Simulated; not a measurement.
def2 core potentials replace the inner electrons of Sn.

Z-matrix (Å, degrees):
```
Ge
H 1 1.5638
Ge 1 2.4523 2 108.42
H 3 1.5579 1 109.28 2 58.76
H 3 1.5579 4 107.61 1 118.56
Ge 3 2.4513 4 108.94 5 117.97
H 6 1.5625 3 108.05 4 -58.57
Ge 6 2.4499 7 108.86 3 -120.28
H 8 1.5578 6 109.46 7 55.53
H 8 1.5582 9 107.66 6 119.24
Ge 6 2.4499 7 108.86 3 120.28
H 11 1.5578 6 109.46 7 -55.53
H 11 1.5582 12 107.66 6 -119.24
Ge 1 2.4552 2 108.42 3 -119.83
H 14 1.5624 1 107.99 2 57.58
Ge 14 2.4505 15 109.77 1 120.16
H 16 1.5585 14 109.68 15 61.97
H 16 1.5589 17 107.93 14 120.20
Ge 16 2.4493 17 109.68 18 119.15
H 19 1.5619 16 108.78 17 -60.06
Ge 19 2.4493 20 108.78 16 118.88
H 21 1.5585 19 109.68 20 60.06
H 21 1.5589 22 107.93 19 119.15
Ge 21 2.4505 22 109.68 23 120.20
H 24 1.5624 21 109.77 22 -61.97
Ge 19 2.4513 20 108.01 16 -120.56
H 26 1.5580 19 109.26 20 -58.84
H 26 1.5580 27 107.77 19 -118.62
Ge 26 2.4535 27 109.63 28 -119.27
H 29 1.5632 26 109.37 27 59.06
Sn 8 2.6357 9 109.70 10 120.38
H 31 1.7393 8 111.41 9 -56.06
Sn 11 2.6357 12 109.70 13 -120.38
H 33 1.7393 11 111.41 12 56.06
```
Charge 0, spin multiplicity 1.

Task: Give the HOMO–LUMO gap, total energy and vertical ionisation energy (Delta-SCF) at the level the program with PBE0-D3(BJ)/def2-SVP // PBE-D3(BJ)/def2-SVP.

Result: 
```
Property                                         Value
--------------------------------------  --------------
HOMO–LUMO gap                                  5.93 eV
total energy                            -25358.7868 Ha
vertical ionisation energy (Delta-SCF)         8.07 eV
```
